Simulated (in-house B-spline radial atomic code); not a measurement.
Configurations of Bh⁴⁺, with energies counted from [Rn] 5f14 6d3. Method: Dirac-Hartree-Fock, average of configuration, Fermi nucleus of rms radius 5.97332 fm. Calculated with a B-spline radial code for spherical atoms. Energies include first-order Breit, QED and recoil terms.

Occupations are held fixed; configurations that lie above the ionisation limit could autoionise.

| configuration | E - E(ref) (eV) | highest orbital | its <r> (bohr) |
| --- | --- | --- | --- |
| [Rn] 5f13 6d4 | 37.073 | 6d5/2 | 1.807 |
| [Rn] 5f14 6d2 7g1 | 39.818 | 7g7/2 | 12.48 |
| [Rn] 5f14 6d2 10f1 | 41.503 | 10f7/2 | 17.99 |
| [Rn] 5f13 6d3 10s1 | 75.717 | 10s1/2 | 10.29 |
| [Xe] 4f14 5d10 5f14 6s2 6p5 6d3 7g1 | 89.258 | 7g7/2 | 12.43 |
| [Xe] 4f13 5d10 5f14 6s2 6p6 6d3 8p1 | 841.79 | 8p3/2 | 5.424 |

Task: Order these further configurations by energy, lowest first.
A. [Xe] 4f14 5d10 5f14 6s2 6p5 6d3 9s1
B. [Xe] 4f13 5d10 5f14 6s2 6p6 6d3 10s1
C. [Xe] 4f13 5d10 5f14 6s2 6p6 6d3 9p1
D. [Rn] 5f14 6d2 8g1
E. [Rn] 5f13 6d3 8s1

Result: D (41.463 eV), E (62.2 eV), A (81.749 eV), C (848.56 eV), B (850.98 eV).

Task: How far above the reference does [Rn] 5f14 6d2 9g1 lie?

Result: 42.592 eV; its least bound orbital is 9g7/2 with <r> = 21.99 bohr.

Run times: 13 timed runs behind this took 1.4 to 4.1 s of wall time each (median 1.7 s), on one thread (processor not recorded).
